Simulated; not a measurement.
Bk16+, 81 electrons, occupied as [Hg] 5f1 (the NIST ground configuration).

All-electron calculation, non-relativistic Kohn-Sham, PBE, spin-unpolarised, spherical densities, point nucleus; relativity is left out, which matters for an element this heavy. Program: a radial shooting solver on a logarithmic mesh with Libxc functionals.

Energy parts (Ry):
| part | energy |
|---|---|
| total | -58060.8203 |
| kinetic | 58050.9587 |
| electron-nucleus | -135870.3846 |
| Hartree | 20683.4587 |
| exchange-correlation | -924.8532 |

Orbitals (lengths in bohr, moments of r in powers of bohr; <r^-3> diverges for s and p1/2; r(90%) holds 90 % of the orbital's charge):
\begin{tabular}{lrrrrr}
orbital & occ. & eigenvalue (Ry) & r(90%) & <r^4> & <r^-3> \\ \hline
1s & 2 & -8264.742 & 0.0277 & 2.647e-07 & - \\
2s & 2 & -1468.006 & 0.0996 & 0.00004107 & - \\
2p & 6 & -1423.596 & 0.0884 & 0.00002537 & 33200 \\
3s & 2 & -393.5604 & 0.235 & 0.001298 & - \\
3p & 6 & -371.6035 & 0.227 & 0.001119 & 7606 \\
3d & 10 & -330.5799 & 0.203 & 0.0007059 & 1392 \\
4s & 2 & -118.7092 & 0.484 & 0.02396 & - \\
4p & 6 & -108.3752 & 0.487 & 0.02433 & 2023 \\
4d & 10 & -89.06253 & 0.490 & 0.02446 & 343.1 \\
4f & 14 & -62.19236 & 0.482 & 0.02276 & 91.34 \\
5s & 2 & -42.73758 & 0.949 & 0.3592 & - \\
5p & 6 & -38.48655 & 0.983 & 0.4120 & 540.0 \\
5d & 10 & -30.87744 & 1.07 & 0.5609 & 81.73 \\
5f & 1 & -21.44438 & 1.26 & 1.051 & 16.77 \\
6s & 2 & -20.55669 & 1.72 & 3.989 & - \\
\end{tabular}

The highest occupied level is 6s at -279.69 eV. Summed over all electrons, <r^2> = 19.25 bohr^2, which gives a Langevin (diamagnetic) susceptibility term of -15.2 x 10^-6 cm^3/mol. For comparison, the ionisation energy in NIST's Atomic Spectra Database is 303 eV (theoretical). In exact Kohn-Sham theory the highest level is minus the ionisation energy, but local and semilocal functionals leave it too shallow, through self-interaction and a potential that decays too fast; potentials with the right tail come closer. The density falls to 0.001 e/bohr^3 at r = 2.29 bohr. Virial ratio -V/T = 2.00017. The electron density at the nucleus is 6.602e+05 e/bohr^3.

Beside tabulated values, note that spin-unpolarised runs miss the spin-polarisation part of the exchange energy of open shells.

Time and hardware: the run behind this took 0.14 s (wall time) on one thread (processor not recorded).
